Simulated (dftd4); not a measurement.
GeI3, charge +1, singlet, geometry from GFN2-xTB (a state made from the parent by changing its charge); dftd4 with D4 for pbe.

Input for dftd4:
```
$ dftd4 mol.xyz --func pbe --charge 1 --json dftd4.json --noedisp

# file mol.xyz
4

I      2.30364663    -0.96409997     0.05148080
Ge     0.00000000     0.00000000     0.00000000
I     -1.98717143    -1.51324802    -0.01252948
I     -0.31647520     2.47734799    -0.03895132
```

### Question
Predict the main parts of the log of this dftd4 run.

### Answer

```
                    ____  _____ _____     ____  _  _
      -------------|  _ \|  ___|_   _|---|  _ \| || |------------
     |             | | | | |_    | | ___ | | | | || |_           |
     |             | |_| |  _|   | ||___|| |_| |__   _|          |
     |             |____/|_|     |_|     |____/   |_|            |
     |             ===================================           |
     |            E. Caldeweyher, S. Ehlert & S. Grimme          |
     |          Mulliken Center for Theoretical Chemistry        |
     |                    University of Bonn                     |
      -----------------------------------------------------------

Rational (Becke-Johnson) damping: pbe-D4-ATM
---------------------
  s6         1.0000
  s8         0.9595
  s9         1.0000
  a1         0.3857
  a2         4.8069
 alp        16.0000
--------------------

Dispersion energy:      -8.4146869120378E-03 Eh

[Info] JSON dump of results written to 'dftd4.json'
```
